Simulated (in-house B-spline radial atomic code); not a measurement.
**Ionising Pu III (Pu2+) with different functionals**

Computed with a B-spline radial code for spherical atoms: four-component Dirac-Coulomb Hamiltonian, Fermi nucleus of rms radius 5.8948 fm, spin-restricted, spherical fractional occupations for the functionals. The ionisation energy is the difference of two self-consistent energies, [Rn] 5f6 → [Rn] 5f5, without Breit or QED terms; ε is the level of the shell that loses the electron (mean over j). The electron is taken from both j subshells in proportion to 2j + 1, so the result is a j average, not the step between ground levels.

Hybrids are left out here: with spherical fractional occupations of an open shell their exact exchange keeps a self-interaction that integer-occupation calculations don't have.

| method | rung | ΔSCF (eV) | -ε(5f) (eV) |
| --- | --- | --- | --- |
| LDA VWN5 | LDA | 21.69 | 15.32 |
| relativistic LDA | LDA | 21.82 | 15.43 |
| LDA PW92 | LDA | ? | ? |
| LDA exchange-only | LDA | 20.13 | 13.85 |
| PBE | GGA | 21.44 | 15.08 |
| PBEsol | GGA | 21.46 | 15.09 |
| BLYP | GGA | ? | ? |
| RPBE | GGA | 21.39 | 15.02 |
| PW91 | GGA | 21.51 | 15.15 |
| BP86 | GGA | 21.52 | 15.15 |
| AM05 | GGA | 21.46 | 15.08 |
| OLYP | GGA | 21.60 | 15.18 |

Task: What does LDA PW92 give?

Result: ΔSCF 21.69 eV, and -ε(5f) = 15.32 eV.

Task: What does BLYP give?

Result: ΔSCF 21.26 eV, and -ε(5f) = 14.93 eV.

Task: How do they compare with the NIST value?

Result: NIST lists 21.1 eV ± 0.4 (semi-empirical, ground level to ground level). Errors run from -0.97 to +0.72 eV; BLYP is closest (+0.16 eV), though others lie within the uncertainty of it, and part of that can be cancellation, since the calculations leave out Breit-QED terms, spin polarisation, the choice among j levels, multiplet and fine-structure energies.

Cost: 12 timed runs behind this took 2.5 to 2.7 s of wall time each (median 2.5 s), on one thread (processor not recorded).
